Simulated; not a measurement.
Pr(SMe)3 (C3H9PrS3). Charge 0, multiplicity 3. Geometry r2SCAN-D4/def2-SVP.

```xyz
16

Pr    0.820   -0.502    0.936
S    -0.557    1.220    2.388
C    -1.549    1.307    0.857
H    -1.146    0.698    0.003
H    -1.589    2.337    0.471
H    -2.574    0.950    1.036
S     0.526   -3.064    1.400
C    -0.210   -3.027   -0.273
H    -0.196   -2.016   -0.761
H    -1.264   -3.339   -0.240
H     0.342   -3.684   -0.962
S     1.401    0.215   -1.531
C     1.486    1.941   -0.929
H     1.288    2.038    0.164
H     0.737    2.565   -1.439
H     2.485    2.362   -1.119
```

In the def2 sets Pr takes a core potential; there is no spin–orbit coupling. With an open 4f shell the SCF may have ended on a state above the lowest.

Q: Estimate the α-spin orbital energies around the gap (eV) with PBE-D4/def2-SVP, PBE-D4/def2-TZVP, revPBE-D4/def2-TZVP, PBE0-D4/def2-TZVP.

A: 
```
orbital  PBE-D4/def2-SVP  PBE-D4/def2-TZVP  revPBE-D4/def2-TZVP  PBE0-D4/def2-TZVP
 HOMO−5            -5.91             -5.98                -5.93              -7.51
 HOMO−4            -5.56             -5.67                -5.62              -7.44
 HOMO−3            -5.36             -5.49                -5.44              -7.19
 HOMO−2            -5.22             -5.35                -5.29              -6.83
 HOMO−1            -4.55             -4.68                -4.68              -6.55
   HOMO            -4.49             -4.62                -4.62              -6.45
   LUMO            -3.90             -4.03                -3.96              -2.21
 LUMO+1            -3.74             -3.89                -3.82              -2.01
 LUMO+2            -3.60             -3.72                -3.65              -1.87
 LUMO+3            -3.15             -3.28                -3.17              -1.82
 LUMO+4            -3.06             -3.21                -3.09              -1.27
 LUMO+5            -2.35             -2.42                -2.31              -1.18
 β HOMO            -5.22             -5.34                -5.29              -6.47
 β LUMO            -2.76             -2.89                -2.82              -1.74
```

Wall times with 16 atoms in the input: PBE-D4/def2-SVP single point, 91 s; PBE-D4/def2-TZVP single point, 2.6 min; revPBE-D4/def2-TZVP single point, 3.2 min; PBE0-D4/def2-TZVP single point, 19 min. They ran on 4 threads of AMD EPYC. Launch command: `dft run in.yaml --threads 4 --pin off --events-out ev --progress --plain --max-ram 6963MiB`. Each time covers all that its run computed. The hosts were shared, so the times are rough. The program was a development build.
